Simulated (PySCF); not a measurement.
C₂H₁₀AlAs.
Numbering: `[H][As+:4]([H])([H])[AlH-:2]([CH3:1])[CH3:3]` (hydrogens: H5, H6, H7 on C1; H8 on Al2; H9, H10, H11 on C3; H12, H13, H14 on As4)

Level of theory: PySCF, PBE0-D3(BJ)/def2-SVP geometry optimisation, gas phase.

Problem. What internal coordinates does the optimisation give?

Solution. 
| bond | length (Å) | order |
| --- | --- | --- |
| C1–Al2 | 1.976 | single |
| Al2–C3 | 1.977 | single |
| Al2–As4 | 2.668 | single |
| C1–H5, C1–H6, C1–H7 | 1.104 | single |
| Al2–H8 | 1.609 | single |
| C3–H9, C3–H10, C3–H11 | 1.104 | single |
| As4–H12 | 1.512 | single |
| As4–H13 | 1.514 | single |
| As4–H14 | 1.512 | single |

Bonds in one row agree within 0.01 Å and their mean is given. Orders are formal, as drawn. A selection of angles:
| angle | degrees |
| --- | --- |
| Al2–C1–H5 | 113.1 |
| Al2–C1–H6 | 109.8 |
| H5–C1–H6 | 106.4 |
| H5–C1–H7 | 107.8 |
| C1–Al2–C3 | 119.8 |
| C1–Al2–As4 | 99.5 |
| C1–Al2–H8 | 118.2 |
| C3–Al2–As4 | 97.6 |
| C3–Al2–H8 | 117.9 |
| As4–Al2–H8 | 93.2 |
| Al2–C3–H9 | 109.8 |
| Al2–C3–H10 | 113.1 |
| H9–C3–H10 | 106.3 |
| H9–C3–H11 | 106.5 |
| Al2–As4–H12 | 120.6 |
| Al2–As4–H13 | 122.0 |
| Al2–As4–H14 | 118.3 |
| H12–As4–H13 | 96.9 |
| H12–As4–H14 | 96.8 |
| H13–As4–H14 | 96.7 |

As4 (arsenic bonded to Al and 3 H) has angles from 96.7° to 122.0°. Al2 (aluminium bonded to As, 2 C and H) has angles from 93.2° to 119.8°.

Point group: near Cs, missed by 0.10 Å at most; the miss may be what the optimiser left on a soft mode. PBE0-D3(BJ)/def2-SVP frequencies: not computed here. One conformer, not necessarily the lowest (C1–Al2–As4–H 60° and -62° and 179°).

Hardware: an Arm Neoverse N1 with one thread, shared host. Cost: 4.4 min wall, 0.54 GiB resident at most. These figures are those of the optimisation.
